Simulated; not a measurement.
A set of 12 reactions (isomerisation), with CCSD(T)/CBS values in kJ/mol:

```
                                             reaction      ΔE
       `O/C=C(/O)[CH2][AlH2]` → `C[O][Al]1[CH2]C[O]1`  -294.8
      `C=C[SiH2][S][AlH2]` → `[AlH2][C@H]1C[Si@@H]1S`   138.9
                `B[SiH2]OC[SiH3]` → `C[SiH2]OB[SiH3]`  -264.7
                                      `BCBC` → `BBCC`    85.2
              `CC#[C][GeH2][OH]` → `C#C[CH](O)[GeH3]`   167.2
`[CH3][AlH][NH][SiH2]Cl` → `[NH2][AlH][CH]([SiH3])Cl`   234.2
                                    `BCSCF` → `CBSCF`  -144.8
             `NB(F)[O][GeH3]` → `N[BH][GeH]([OH])[F]`   173.6
                              `C/C=C/C=O` → `C=COC=C`    90.4
                                `C=C1CC1F` → `CC#CCF`   -39.6
          `CC=C([SiH3])[SiH3]` → `C=C([SiH3])C[SiH3]`    12.2
                   `C[O][AlH][F]` → `[OH][AlH][CH2]F`   209.3
```

Program: an electronic-structure code. Geometries: PBE0-D4/def2-TZVP. ΔE: electronic, gas phase. CBS: MP2 limit from def2 TZ/QZ plus the TZ coupled-cluster correction, frozen cores. Double bonds are as drawn, so ΔE can hold a change between cis and trans. DFT in def2-TZVPP. B3LYP here is the variant with VWN-RPA as its local correlation; programs differ in this. For Ge outer-core shells are correlated without core-valence functions, which leaves a few kJ/mol of doubt a bond. Scalar relativity is left out up to krypton. One conformer a species, not always the lowest.

Give the mean, mean absolute and largest difference (level minus CCSD(T)/CBS, kJ/mol) for: r2SCAN-D4, PBE0-D4, B3LYP-D4, ωB97X-V, B2PLYP, PBE, r2SCAN, PBE0, B3LYP, SCS-MP2/def2-TZVPP, CCSD/def2-TZVPP, CCSD(T)/def2-TZVPP, HF/def2-QZVPP, CCSD/CBS(def2). (An estimate is asked.)

The calculation gave: 
```tsv
level	mean	mean absolute	largest
r2SCAN-D4	1.3	6.6	18.6
PBE0-D4	0.2	8.3	21.6
B3LYP-D4	0.4	3.3	5.9
ωB97X-V	1.1	5.1	16.9
B2PLYP	0.5	3.3	-7.4
PBE	-2.8	12.0	28.8
r2SCAN	1.2	6.6	17.5
PBE0	-0.1	7.6	-20.4
B3LYP	-0.1	2.4	-5.2
SCS-MP2/def2-TZVPP	1.6	5.5	-13.3
CCSD/def2-TZVPP	1.4	3.2	10.4
CCSD(T)/def2-TZVPP	0.8	1.5	5.4
HF/def2-QZVPP	9.3	16.7	38.1
CCSD/CBS(def2)	0.6	2.7	-9.1
```

The largest T1 diagnostic in the set is 0.014, for `C/C=C/C=O` (customary mark 0.02).

CCSD(T)/CBS is a level of theory with its own doubt, and the functionals carry their triple-zeta basis error, so these figures describe this set and don't rank the functionals.

Wall times of runs on species here (8 to 15 atoms): PBE0-D4/def2-TZVPP single point (24 runs), 1.1 to 5.5 s each; r2SCAN-D4/def2-TZVPP single point (24 runs), 1.9 to 8.5 s each; wB97X-V/def2-TZVPP single point (24 runs), 2.8 to 13 s each; MP2/def2-QZVPP single point (24 runs), 11 to 76 s each; CCSD(T)/def2-TZVPP single point (24 runs), 27 s to 21 min each; PBE0-D4/def2-TZVP vibrational analysis (12 runs), 62 s to 4.7 min each. They ran on 2 to 4 threads of various AMD EPYC, Arm Neoverse and Intel Xeon processors (where recorded). Some hosts were shared with other jobs. The program was a development build.
